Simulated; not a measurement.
All-electron atom: the californium ion Cf39+ in [Kr] 4d10 4f13.

All-electron calculation, scalar-relativistic Kohn-Sham, r2SCAN, spin-polarised, spherical densities, finite nucleus; open shells are filled with parallel spins first (spin-orbit coupling, left out, can overturn this in heavy ions); meta-GGA in the generalised Kohn-Sham scheme; Fermi nuclear charge, rms radius 5.84 fm (estimated from 0.836 A^(1/3) + 0.57 fm). Program: a radial shooting solver on a logarithmic mesh with Libxc functionals.

Energy parts (Ry):
part                        energy
total                  -64238.1206
kinetic                 77935.2842
electron-nucleus      -158515.7262
Hartree                 17293.6538
exchange-correlation     -951.3324

Orbitals (lengths in bohr, moments of r in powers of bohr):
orbital	occ.	eigenvalue (Ry)	<r^4>
1s down	1	-10071.49	1.390e-07
1s up	1	-10071.49	1.390e-07
2s up	1	-2014.628	0.00001837
2s down	1	-2014.626	0.00001837
2p up	3	-1653.273	0.00001791
2p down	3	-1653.270	0.00001791
3s up	1	-592.6774	0.0006397
3s down	1	-592.5356	0.0006393
3p up	3	-493.3530	0.0008008
3p down	3	-493.1987	0.0008002
3d up	5	-415.5332	0.0006220
3d down	5	-415.4150	0.0006213
4s up	1	-225.3483	0.01181
4s down	1	-225.1522	0.01183
4p up	3	-192.2277	0.01632
4p down	3	-192.0509	0.01634
4d up	5	-161.9956	0.01895
4d down	5	-161.8166	0.01899
4f up	7	-131.7490	0.01707
4f down	6	-131.5343	0.01713

The highest occupied level is 4f down at -1789.6 eV. The density falls to 0.001 e/bohr^3 at r = 0.98 bohr. The electron density at the nucleus is 1.146e+07 e/bohr^3 (large components only). The spin density at the nucleus is -23.83 e/bohr^3 (1s 0.05, 2s -4.37, 3s -78.64, 4s 59.13). For comparison, the ionisation energy in NIST's Atomic Spectra Database is 1700 eV (theoretical). In exact Kohn-Sham theory the highest level is minus the ionisation energy, but local and semilocal functionals leave it too shallow, through self-interaction and a potential that decays too fast; potentials with the right tail come closer.

The run behind this took 0.2 s of wall time on one thread (processor not recorded).
